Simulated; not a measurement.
The numbers below are computed, except where a source is named.
Species: the radon ion Rn3+. Configuration: [Hg] 6p3. Level of theory: scalar-relativistic Kohn-Sham, r2SCAN, spin-polarised, spherical densities, finite nucleus; open shells are filled with parallel spins first (spin-orbit coupling, left out, can overturn this in heavy ions); meta-GGA in the generalised Kohn-Sham scheme; Fermi nuclear charge, rms radius 5.6915 fm (a radial shooting solver on a logarithmic mesh with Libxc functionals).

Normalised radial functions P(r) = r R(r), r in bohr:

r          5p down    6p up  6p down
0.0005854   0.0016   0.0006   0.0006
0.000687    0.0020   0.0008   0.0008
0.0007998   0.0026   0.0010   0.0010
0.0009385   0.0034   0.0013   0.0013
0.001101    0.0044   0.0017   0.0017
0.001282    0.0056   0.0022   0.0022
0.001505    0.0073   0.0028   0.0029
0.001766    0.0094   0.0036   0.0037
0.002056    0.0120   0.0046   0.0048
0.002412    0.0155   0.0060   0.0062
0.002831    0.0201   0.0078   0.0080
0.003322    0.0259   0.0100   0.0103
0.003867    0.0329   0.0127   0.0130
0.004538    0.0421   0.0163   0.0167
0.005326    0.0538   0.0208   0.0214
0.0062      0.0676   0.0261   0.0268
0.007276    0.0855   0.0330   0.0339
0.008538    0.1072   0.0414   0.0425
0.00994     0.1318   0.0509   0.0523
0.01166     0.1620   0.0626   0.0643
0.01369     0.1964   0.0759   0.0779
0.01594     0.2320   0.0896   0.0921
0.0187      0.2708   0.1045   0.1074
0.02195     0.3076   0.1187   0.1220
0.02555     0.3362   0.1297   0.1333
0.02998     0.3533   0.1363   0.1400
0.03518     0.3490   0.1345   0.1382
0.04096     0.3169   0.1219   0.1253
0.04806     0.2462   0.0945   0.0970
0.0564      0.1342   0.0510   0.0524
0.06566    -0.0072  -0.0037  -0.0039
0.07706    -0.1781  -0.0698  -0.0717
0.09043    -0.3435  -0.1334  -0.1370
0.1061     -0.4628  -0.1787  -0.1836
0.1235     -0.4926  -0.1889  -0.1940
0.145      -0.4025  -0.1521  -0.1562
0.1701     -0.1818  -0.0648  -0.0664
0.1981      0.1156   0.0512   0.0528
0.2324      0.4418   0.1759   0.1809
0.2727      0.6718   0.2591   0.2662
0.3175      0.7075   0.2624   0.2693
0.3726      0.5053   0.1691   0.1729
0.4373      0.0897  -0.0055  -0.0069
0.5091     -0.4035  -0.1986  -0.2052
0.5974     -0.8860  -0.3618  -0.3721
0.701      -1.2005  -0.4185  -0.4283
0.8161     -1.2821  -0.3419  -0.3469
0.9577     -1.1551  -0.1341  -0.1300
1.124      -0.8910   0.1533   0.1671
1.308      -0.6066   0.4345   0.4518
1.535      -0.3491   0.6713   0.6843
1.802      -0.1709   0.7967   0.8023
2.098      -0.0735   0.7981   0.7955
2.462      -0.0250   0.6910   0.6820
2.889      -0.0069   0.5161   0.5061
3.39       -0.0015   0.3296   0.3232
3.946      -0.0003   0.1838   0.1816
4.631      0.0000   0.0829   0.0834
5.435      0.0000   0.0303   0.0314
6.327      0.0000   0.0094   0.0104
7.425      0.0000   0.0021   0.0026
8.713      0.0000   0.0003   0.0005
10.14      0.0000   0.0000   0.0001
11.9       0.0000   0.0000   0.0000

5p down: eigenvalue -161.78 eV, 3 radial nodes at r = 0.0652, 0.187, 0.450 bohr, <r> = 0.871 bohr, 90 % of the charge inside 1.25 bohr. 6p up: eigenvalue -36.183 eV, 4 radial nodes at r = 0.0650, 0.186, 0.435, 1.04 bohr, <r> = 2.15 bohr, 90 % of the charge inside 3.06 bohr. 6p down (empty): eigenvalue -32.151 eV, 4 radial nodes at r = 0.0650, 0.186, 0.435, 1.03 bohr, <r> = 2.13 bohr, 90 % of the charge inside 3.04 bohr.

The calculation behind this took 0.31 s of wall time on one thread (processor not recorded).
